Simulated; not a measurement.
Values are calculated unless marked as measured or tabulated.
Am67+, configuration [Ar] 3d10. Code: a radial shooting solver on a logarithmic mesh with Libxc functionals. Model: non-relativistic Kohn-Sham, PBE, spin-polarised, spherical densities, point nucleus; relativity is left out, which matters for an element this heavy.

Radial electron density D(r) = 4 pi r^2 rho(r):

r (bohr),D(r) (e/bohr)
0.0006575,2.953
0.0008225,4.479
0.001021,6.644
0.001267,9.766
0.001585,14.39
0.001967,20.61
0.002442,29.02
0.00303,39.98
0.003791,54.20
0.004705,70.27
0.005839,87.51
0.007306,104.3
0.009067,116.6
0.01125,122.3
0.01408,120.5
0.01747,114.7
0.02169,112.4
0.02691,121.4
0.03367,143.1
0.04179,164.4
0.05186,169.2
0.06489,153.0
0.08053,136.5
0.09995,138.7
0.125,146.1
0.1552,123.7
0.1926,71.98
0.239,25.92
0.2991,4.857
0.3712,0.4677
0.4606,0.01876

D(r) has 3 maxima, at r = 0.0119, 0.0486, 0.122 bohr, and minima at 0.0207, 0.0872 bohr, inside which lie 1.93, 11.77 electrons.

The run behind this needed 0.1 s of wall time on one thread (processor not recorded).
